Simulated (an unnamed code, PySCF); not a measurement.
This PySCF input computes a CCSD(T)/cc-pVDZ energy:

```python
from pyscf import gto, scf, mp, cc as ccmod

mol = gto.M(
    atom='''
    O    -1.05752451   -0.01592736   -0.05367498
    H    -1.26037887    0.85551842    0.34715648
    H    -1.15319404   -0.67761238    0.66373553
    O     1.05733295   -0.02561551    0.05369969
    H     1.26821314    0.84344485   -0.34816737
    H     1.14689228   -0.68900791   -0.66292238
    ''',
    basis='cc-pvdz',
    charge=1,
    spin=1,
    verbose=4,
)

mf = scf.UHF(mol)
mf.conv_tol = 1e-10
mf.max_cycle = 100
mf.kernel()
mo, _, stable, _ = mf.stability(return_status=True)
if not stable:
    mf.kernel(mf.make_rdm1(mo, mf.mo_occ))
mp2 = mp.MP2(mf, frozen=2).run()
cc = ccmod.CCSD(mf, frozen=2)
cc.max_cycle = 100
cc.kernel()
et = cc.ccsd_t()
print(f'E(CCSD(T)) = {cc.e_tot + et:.9f}')
```

Problem. Write an input for the same energy in the unnamed code and say what it gives.

Solution. 
Unnamed-code input:
```yaml
crystal:
  periodic: [false, false, false]
  atoms:
    - {symbol: O, position_ang: [-1.05752451, -0.01592736, -0.05367498]}
    - {symbol: H, position_ang: [-1.26037887, 0.85551842, 0.34715648]}
    - {symbol: H, position_ang: [-1.15319404, -0.67761238, 0.66373553]}
    - {symbol: O, position_ang: [1.05733295, -0.02561551, 0.05369969]}
    - {symbol: H, position_ang: [1.26821314, 0.84344485, -0.34816737]}
    - {symbol: H, position_ang: [1.14689228, -0.68900791, -0.66292238]}
basis:
  gaussian:
    orbitals: cc-pVDZ
total_charge: 1
magnetization: {spin_polarized: true, initial_magnetization: 1}
correlation: {method: ccsd_t, electrons: outside_noble_gas}
```
It gives -152.11401 Eh, and PySCF -152.11401 Eh, a difference of 0.00 mEh.

It need not be the lowest isomer of its formula.
